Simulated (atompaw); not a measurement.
**PBE PAW (atompaw) dataset for lithium (Li), scalar-relativistic all-electron reference.**

atompaw 4.2.0.5 input, output lines left out:

```
Li 3
GGA-PBE scalarrelativistic loggrid 1500 logderivrange -2 5 176
2 2 0 0 0 0
2 0 1
2 1 0
0 0 0
c
v
v
1
3.00 2.45 2.35 2.40
y
0.15
n
y
0.25
n
modrrkj vanderbiltortho sinc
2 1 troulliermartins
3.00
3.00
3.00
3.00
```

Q: Does this generation succeed?

A: No. atompaw 4.2.0.5 stopped with "atompaw: The overlap operator has at least one negative eigenvalue!": the overlap operator built from these waves and projectors is not positive definite.

Cost: the atompaw run behind this lasted 0.22 s of wall time on one thread (processor not recorded).
